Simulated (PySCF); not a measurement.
Intended: Cl₃Ge, doublet, at a GFN2-xTB geometry, HF/def2-SVP run with PySCF.

The PySCF input:
```python
from pyscf import gto, scf

mol = gto.Mole()
mol.atom = '''
    Cl   -1.475620   -1.378687   -0.287449
    Ge    0.002188    0.015329    0.530817
    Cl   -0.450535    1.951272   -0.387835
    Cl    1.922035   -0.601438   -0.323900
'''
mol.basis = 'def2-svp'
mol.charge = 0
mol.spin = 3
mol.verbose = 4
mol.build()

mf = scf.UHF(mol)
mf.kernel()
mf.analyze()
```

Output, abridged:

```
PySCF version 2.14.0

[INPUT] verbose = 4
[INPUT] num. atoms = 4
[INPUT] num. electrons = 83
[INPUT] charge = 0
[INPUT] spin (= nelec alpha-beta = 2S) = 3
[INPUT] symmetry False subgroup None
[INPUT] Mole.unit = angstrom
[INPUT] Symbol           X                Y                Z      unit          X                Y                Z       unit  Magmom
[...]
nuclear repulsion = 525.944591738636
number of shells = 36
number of NR pGTOs = 182
number of NR cGTOs = 86
basis = def2-svp
ecp = {}

******** <class 'pyscf.scf.uhf.UHF'> ********
method = UHF
initial guess = minao
damping factor = 0
level_shift factor = 0
DIIS = <class 'pyscf.scf.diis.CDIIS'>
diis_start_cycle = 1
diis_space = 8
diis_damp = 0
SCF conv_tol = 1e-09
SCF conv_tol_grad = None
SCF max_cycles = 50
direct_scf = True
direct_scf_tol = 1e-13
number electrons alpha = 43  beta = 40
Set gradient conv threshold to 3.16228e-05
init E= -3452.70236880836

cycle= 1 E= -3452.91352869539  delta_E= -0.211  |g|= 0.245  |ddm|= 2.51

cycle= 2 E= -3452.95443757916  delta_E= -0.0409  |g|= 0.137  |ddm|= 0.623

cycle= 3 E= -3452.96381916495  delta_E= -0.00938  |g|= 0.0376  |ddm|= 0.153

cycle= 4 E= -3452.96564895622  delta_E= -0.00183  |g|= 0.0128  |ddm|= 0.126

cycle= 5 E= -3452.9658685441  delta_E= -0.00022  |g|= 0.00311  |ddm|= 0.0513

cycle= 6 E= -3452.96588676599  delta_E= -1.82e-05  |g|= 0.000977  |ddm|= 0.0155

cycle= 7 E= -3452.96588880506  delta_E= -2.04e-06  |g|= 0.000332  |ddm|= 0.00421

cycle= 8 E= -3452.96588904631  delta_E= -2.41e-07  |g|= 0.000134  |ddm|= 0.00117

cycle= 9 E= -3452.96588908856  delta_E= -4.23e-08  |g|= 4.23e-05  |ddm|= 0.000531

cycle= 10 E= -3452.9658890935  delta_E= -4.94e-09  |g|= 1.03e-05  |ddm|= 0.000204

cycle= 11 E= -3452.96588909382  delta_E= -3.19e-10  |g|= 5.3e-06  |ddm|= 7.44e-05

Extra cycle  E= -3452.96588909394  delta_E= -1.18e-10  |g|= 5.6e-06  |ddm|= 3.42e-05
converged SCF energy = -3452.96588909394  <S^2> = 3.784759  2S+1 = 4.0173419
**** SCF Summaries ****
Total Energy =                       -3452.965889093939950
Nuclear Repulsion Energy =             525.944591738636404
One-electron Energy =                -5849.373912950210979
Two-electron Energy =                 1870.463432117634284
Two-electron Coulomb Energy =         2030.670330491395134
DFT Exchange-Correlation Energy =     -160.206898373760851
**** MO energy ****
                             alpha | beta                alpha | beta
[...]
[...]
spin_pop of  1 Ge 3dyz     -0.00001
spin_pop of  1 Ge 3dz^2     0.00003
spin_pop of  1 Ge 3dxz     -0.00001
spin_pop of  1 Ge 3dx2-y2   -0.00001
spin_pop of  1 Ge 4dxy     -0.00284
spin_pop of  1 Ge 4dyz     -0.00070
spin_pop of  1 Ge 4dz^2     0.00475
spin_pop of  1 Ge 4dxz     -0.00073
spin_pop of  1 Ge 4dx2-y2   -0.00286
spin_pop of  1 Ge 5dxy     -0.00200
spin_pop of  1 Ge 5dyz     -0.00061
spin_pop of  1 Ge 5dz^2     0.00287
spin_pop of  1 Ge 5dxz     -0.00066
spin_pop of  1 Ge 5dx2-y2   -0.00205
spin_pop of  2 Cl 1s       -0.00000
spin_pop of  2 Cl 2s       -0.00000
spin_pop of  2 Cl 3s        0.02307
spin_pop of  2 Cl 4s        0.00200
spin_pop of  2 Cl 2px       0.00000
spin_pop of  2 Cl 2py       0.00000
spin_pop of  2 Cl 2pz       0.00000
spin_pop of  2 Cl 3px       0.34620
spin_pop of  2 Cl 3py       0.13217
spin_pop of  2 Cl 3pz       0.06056
spin_pop of  2 Cl 4px      -0.00073
spin_pop of  2 Cl 4py       0.00150
spin_pop of  2 Cl 4pz       0.00037
spin_pop of  2 Cl 3dxy      0.00001
spin_pop of  2 Cl 3dyz     -0.00068
spin_pop of  2 Cl 3dz^2     0.00082
spin_pop of  2 Cl 3dxz     -0.00002
spin_pop of  2 Cl 3dx2-y2    0.00093
spin_pop of  3 Cl 1s       -0.00000
spin_pop of  3 Cl 2s       -0.00000
spin_pop of  3 Cl 3s        0.02307
spin_pop of  3 Cl 4s        0.00200
spin_pop of  3 Cl 2px       0.00000
spin_pop of  3 Cl 2py       0.00000
spin_pop of  3 Cl 2pz       0.00000
spin_pop of  3 Cl 3px       0.14346
spin_pop of  3 Cl 3py       0.33820
spin_pop of  3 Cl 3pz       0.05729
spin_pop of  3 Cl 4px       0.00142
spin_pop of  3 Cl 4py      -0.00064
spin_pop of  3 Cl 4pz       0.00036
spin_pop of  3 Cl 3dxy      0.00015
spin_pop of  3 Cl 3dyz     -0.00005
spin_pop of  3 Cl 3dz^2     0.00080
spin_pop of  3 Cl 3dxz     -0.00057
spin_pop of  3 Cl 3dx2-y2    0.00072
 ** Mulliken Spin Density (per atom)  **
spin density of  0 Cl =      0.56627
spin density of  1 Ge =      1.30131
spin density of  2 Cl =      0.56621
spin density of  3 Cl =      0.56621
 ** Mulliken pop alpha/beta on meta-lowdin orthogonal AOs **
 ** Mulliken pop       alpha | beta **
In total            43.00000 | 40.00000
 ** Mulliken atomic charges   ( Nelec_alpha | Nelec_beta ) **
charge of  0Cl =     -0.14619  (     8.85623      8.28996 )
charge of  1Ge =      0.43866  (    16.43132     15.13001 )
charge of  2Cl =     -0.14624  (     8.85622      8.29002 )
charge of  3Cl =     -0.14623  (     8.85622      8.29001 )
Dipole moment(X, Y, Z, Debye):  0.00521,  0.03803,  1.32632
```

**Question.** Why isn't this the intended calculation, and what should change?

**Answer.** The spin was typed as 3, another state of the same parity. The run ends without an error, but with the wrong result: -3452.96589 Eh against -3453.27232 Eh for the correct input (192.3 kcal/mol). Signs: electrons (alpha, beta) 43, 40 in place of 42, 41; <S^2> 3.78 in place of 0.76. Mend: spin=1.
```diff
 mol.charge = 0
-mol.spin = 3
+mol.spin = 1
 mol.build()
```
